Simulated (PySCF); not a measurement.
Calculation: CAM-B3LYP-D3(BJ)/def2-TZVP (PySCF).

```python
import json, numpy as np
from pyscf import gto, dft
from fastk import lowrank_exchange
atoms = """
F      1.442175    -0.263704    -0.116392
Si    -0.055086     0.007448     0.388774
H     -0.914627    -1.077322    -0.144420
H     -0.472462     1.333576    -0.127960
"""
def scf(charge, spin, dm0=None):
    mol = gto.M(atom=atoms, basis='def2-tzvp', ecp={}, charge=charge, spin=spin, verbose=4, max_memory=5040)
    mf = dft.KS(mol, xc='cam-b3lyp').density_fit(auxbasis="def2-universal-jkfit")
    mf.disp = 'd3bj'
    mf.grids.level = 3
    mf.conv_tol = 1e-8
    mf.max_cycle = 60
    mf.kernel(dm0)
    if not mf.converged:
        mf = mf.newton().run(mf.mo_coeff, mf.mo_occ).undo_soscf()
    return mf
mf = scf(0, 1)
lowrank_exchange(mf)  # same exchange matrices as the stock routine, built faster for response steps
mo, _, stable, _ = mf.stability(return_status=True)
if not stable:
    mf.kernel(mf.make_rdm1(mo, mf.mo_occ))
e, occ = np.ravel(mf.mo_energy), np.ravel(mf.mo_occ)
ev = 27.211386245988
occupied, empty = np.sort(e[occ > 0]) * ev, np.sort(e[occ == 0]) * ev
print("highest occupied levels (eV):", np.round(occupied[-6:], 3))
print("lowest empty levels (eV):", np.round(empty[:6], 3))
res = dict(converged=bool(mf.converged), energy=mf.e_tot, dispersion=float(mf.get_dispersion()) if mf.do_disp() else 0.0, nlc=bool(mf.do_nlc()), nao=mf.mol.nao, cycles=mf.cycles,
           occupied=occupied[-8:].tolist(), empty=empty[:8].tolist(), dipole=mf.dip_moment().tolist(), s2=float(mf.spin_square()[0]),
           mulliken=mf.mulliken_pop(verbose=3)[1].tolist(), meta_lowdin=mf.mulliken_meta(verbose=3)[1].tolist())
res["spin_pop"] = mf.mulliken_spin_pop(verbose=3)[1].tolist()
json.dump(res, open("result.json", "w"))
```

Output (fastk is a local helper that only speeds up exchange builds; the second block of atomic charges is the meta-Löwdin one):

```
nuclear repulsion = 55.6134051193792
number of shells = 32
number of NR pGTOs = 125
number of NR cGTOs = 80
basis = def2-tzvp
ecp = {}

******** <class 'pyscf.df.df_jk.DFUKS'> ********
method = DFUKS
initial guess = minao
damping factor = 0
level_shift factor = 0
DIIS = <class 'pyscf.scf.diis.CDIIS'>
diis_start_cycle = 1
diis_space = 8
diis_damp = 0
SCF conv_tol = 1e-08
SCF conv_tol_grad = None
SCF max_cycles = 60
direct_scf = False
number electrons alpha = 13  beta = 12
XC library pyscf.dft.libxc version 7.1.2
    S. Lehtola, C. Steigemann, M. J. T. Oliveira, and M. A. L. Marques,  SoftwareX 7, 1–5 (2018)
XC functionals = cam-b3lyp
    T. Yanai, D. P. Tew, and N. C. Handy,  Chem. Phys. Lett. 393, 51 (2004)
radial grids:
    Treutler-Ahlrichs [JCP 102, 346 (1995); DOI:10.1063/1.469408] (M4) radial grids

becke partition: Becke, JCP 88, 2547 (1988); DOI:10.1063/1.454033
grids dens level: 3
symmetrized grids: False
small_rho_cutoff = 0
tot grids = 53064
******** <class 'pyscf.df.df.DF'> ********
auxbasis = def2-universal-jkfit
Create RSH-DF object <pyscf.df.df.DF object at 0xe9888ce1290> for omega=0.33
******** <class 'pyscf.df.df.DF'> ********
auxbasis = auxmol.basis = def2-universal-jkfit
Calc dispersion correction with DFTD3.
Parameters: xc=cam-b3lyp, version=d3bj, atm=False
init E= -390.462926263481
  alpha nocc = 13  HOMO = -0.160555000244422  LUMO = -0.00784504047211954
  beta  nocc = 12  HOMO = -0.378860130188187  LUMO = -0.160555000244436

WARN: HOMO -0.160555000244422 >= LUMO -0.160555000244436

cycle= 1 E= -390.519143475751  delta_E= -0.0562  |g|= 0.396  |ddm|= 1.09
  alpha nocc = 13  HOMO = -0.283098999656687  LUMO = 0.0305114725912645
  beta  nocc = 12  HOMO = -0.358320087766465  LUMO = -0.0857763181246085
  HOMO = -0.283098999657  LUMO = -0.0857763181246  gap/eV = 5.36942
cycle= 2 E= -390.476899861059  delta_E= 0.0422  |g|= 0.586  |ddm|= 0.437
  alpha nocc = 13  HOMO = -0.289468243186263  LUMO = 0.0327685723683544
  beta  nocc = 12  HOMO = -0.415188565141648  LUMO = -0.0750928714128278
  HOMO = -0.289468243186  LUMO = -0.0750928714128  gap/eV = 5.83345
cycle= 3 E= -390.574227871938  delta_E= -0.0973  |g|= 0.0227  |ddm|= 0.227
  alpha nocc = 13  HOMO = -0.28385194000159  LUMO = 0.038974393247706
  beta  nocc = 12  HOMO = -0.409617383416297  LUMO = -0.0630774542332446
  HOMO = -0.283851940002  LUMO = -0.0630774542332  gap/eV = 6.00758
cycle= 4 E= -390.574606838399  delta_E= -0.000379  |g|= 0.00914  |ddm|= 0.0358
  alpha nocc = 13  HOMO = -0.286183002599337  LUMO = 0.0385579959460287
  beta  nocc = 12  HOMO = -0.410368402853273  LUMO = -0.0625084870072783
  HOMO = -0.286183002599  LUMO = -0.0625084870073  gap/eV = 6.08649
cycle= 5 E= -390.574671956507  delta_E= -6.51e-05  |g|= 0.00198  |ddm|= 0.016
  alpha nocc = 13  HOMO = -0.286722321369716  LUMO = 0.0383962529906725
  beta  nocc = 12  HOMO = -0.410635770594205  LUMO = -0.0624447176837393
  HOMO = -0.28672232137  LUMO = -0.0624447176837  gap/eV = 6.10290
cycle= 6 E= -390.574678246576  delta_E= -6.29e-06  |g|= 0.00052  |ddm|= 0.00483
  alpha nocc = 13  HOMO = -0.286700645915786  LUMO = 0.0384776081197842
  beta  nocc = 12  HOMO = -0.410592854530933  LUMO = -0.0622946608578445
  HOMO = -0.286700645916  LUMO = -0.0622946608578  gap/eV = 6.10640
cycle= 7 E= -390.574678860527  delta_E= -6.14e-07  |g|= 0.000157  |ddm|= 0.00137
  alpha nocc = 13  HOMO = -0.286715176973352  LUMO = 0.0384857826736038
  beta  nocc = 12  HOMO = -0.410599219412177  LUMO = -0.0622948490023987
  HOMO = -0.286715176973  LUMO = -0.0622948490024  gap/eV = 6.10679
cycle= 8 E= -390.574678916309  delta_E= -5.58e-08  |g|= 3.94e-05  |ddm|= 0.000433
  alpha nocc = 13  HOMO = -0.28671523434452  LUMO = 0.038486100462336
  beta  nocc = 12  HOMO = -0.410603229920348  LUMO = -0.0623000018979951
  HOMO = -0.286715234345  LUMO = -0.062300001898  gap/eV = 6.10665
cycle= 9 E= -390.574678919923  delta_E= -3.61e-09  |g|= 9.64e-06  |ddm|= 0.000122
  alpha nocc = 13  HOMO = -0.286713738045904  LUMO = 0.0384869817853613
  beta  nocc = 12  HOMO = -0.410602925846653  LUMO = -0.0622996895045773
  HOMO = -0.286713738046  LUMO = -0.0622996895046  gap/eV = 6.10662
Extra cycle  E= -390.574678920088  delta_E= -1.65e-10  |g|= 5.52e-06  |ddm|= 1.87e-05
converged SCF energy = -390.574678920088  <S^2> = 0.75165114  2S+1 = 2.0016505
uhf_internal: lowest eigs of H = [0.31929482 0.36636222 0.45119255]
<class 'pyscf.df.df_jk.DFUKS'> wavefunction is stable in the internal stability analysis
highest occupied levels (eV): [-14.198 -14.089 -13.726 -11.457 -11.173  -7.802]
lowest empty levels (eV): [-1.695  0.807  1.047  2.49   2.606  2.787]
Calc dispersion correction with DFTD3.
Parameters: xc=cam-b3lyp, version=d3bj, atm=False
Dipole moment(X, Y, Z, Debye): -1.19299,  0.21611,  0.39407
 ** Mulliken atomic charges   ( Nelec_alpha | Nelec_beta ) **
charge of  0F =     -0.30263  (     4.67052      4.63211 )
charge of  1Si =      0.37015  (     7.23763      6.39222 )
charge of  2H =     -0.03376  (     0.54593      0.48783 )
charge of  3H =     -0.03376  (     0.54593      0.48784 )
 ** Mulliken pop alpha/beta on meta-lowdin orthogonal AOs **
 ** Mulliken atomic charges   ( Nelec_alpha | Nelec_beta ) **
charge of  0F =     -0.49499  (     4.77606      4.71894 )
charge of  1Si =      0.68995  (     7.08771      6.22234 )
charge of  2H =     -0.09748  (     0.56812      0.52936 )
charge of  3H =     -0.09748  (     0.56812      0.52936 )
 ** Mulliken Spin Density (per atom)  **
spin density of  0 F =      0.03842
spin density of  1 Si =      0.84540
spin density of  2 H =      0.05809
spin density of  3 H =      0.05809
```

Cost: around 30 core-seconds (rough).
